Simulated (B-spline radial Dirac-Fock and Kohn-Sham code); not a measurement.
Cross section and asymmetry of the 6d5/2 subshell of Mt⁴⁺

System: meitnerium as Mt⁴⁺, configuration [Rn] 5f14 6d5 (predicted ground configuration). The computed 6d5/2 threshold is 49.89 eV; without correlation, outer thresholds are uncertain by 1 to 2 eV. With an open shell the threshold is an average over the terms of the final ion.

Level of theory: a relativistic central-field model (Hartree-Slater potential of the initial state, Latter tail, multipole expansion of the photon field, Dirac-Fock thresholds); a B-spline atomic structure program. Interchannel coupling and autoionising resonances are not included, so magnitudes near threshold are approximate.

Question: How do σ and β run from threshold to 400 eV kinetic energy?

Answer: The cross section shows no minimum in this range. It is largest at the lowest energy, 4.11 Mb. β ranges from -0.48 (at 255.8 eV) to 1.99.

```csv
kinetic energy (eV),σ (Mb),β
1.5,4.11,0.69
1.9,4.01,0.73
2.3,3.89,0.76
2.9,3.75,0.81
3.7,3.58,0.85
4.6,3.38,0.91
5.7,3.15,0.97
7.2,2.89,1.03
9.0,2.61,1.11
11.2,2.31,1.19
14.0,1.97,1.28
17.5,1.57,1.38
21.9,1.27,1.49
27.4,0.990,1.61
34.2,0.746,1.73
42.8,0.533,1.84
53.5,0.359,1.94
66.9,0.228,1.99
83.7,0.137,1.94
104.7,0.0792,1.70
130.9,0.0467,1.16
163.6,0.0304,0.41
204.6,0.0228,-0.22
255.8,0.0196,-0.48
319.9,0.0181,-0.37
400.0,0.0168,-0.08
```

Run: 6.6 s of CPU time on 1 thread of Neoverse-V2 (shared host), peak memory 0.49 GiB.
